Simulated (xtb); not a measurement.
O2, triplet, at a GFN2-xTB geometry; GFN2-xTB with ALPB(water) in xtb.

Starting point, a job that works:

Input for xtb:
```
$ xtb mol.xyz --gfn 2 --chrg 0 --uhf 2 --alpb water --json

# file mol.xyz
2

O     -0.00000000    -0.00000000    -0.60491107
O      0.00000000     0.00000000     0.60491107
```

It converges to -7.89657 Eh.

Edit:
```diff
-$ xtb mol.xyz --gfn 2 --chrg 0 --uhf 2 --alpb water --json
+$ xtb mol.xyz --gfn 3 --chrg 0 --uhf 2 --alpb water --json
```

Q: Predict the outcome of the edited job.

A: --gfn 3 names no method. The program accepts it and gives the same energy as the correct input, -7.89657 Eh, so here the slip does no harm.

Edit:
```diff
-O      0.00000000     0.00000000     0.60491107
+O     0.00000000    0.00000000   -0.24196443
```

Q: What happens when this is run?

A: Atom 2 was placed far too close to atom 1. The run ends without an error, but with the wrong result: 12.39959 Eh against -7.89657 Eh for the correct input (20.30 Eh). Signs: gap 2245.72 eV in place of 15.43 eV; gradient norm 115.765 Eh/bohr in place of 0.001 Eh/bohr.

Edit:
```diff
-$ xtb mol.xyz --gfn 2 --chrg 0 --uhf 2 --alpb water --json
+$ xtb mol.xyz --gfn 2 --chrg 0 --uhf 3 --alpb water --json
```

Q: What does the program do after this edit?

A: --uhf was given the multiplicity, not the number of unpaired electrons. The program accepts it and gives the same energy as the correct input, -7.89657 Eh, so here the slip does no harm.

Edit:
```diff
 # file mol.xyz
-2
+3
+O     0.00000000    0.00000000    0.60491107
```

Q: What happens when this is run?

A: The line of atom 2 was pasted twice. The program stops before any SCF cycle: `-1- Found *very* short distance of  0.000E+00 for O2-O3`.
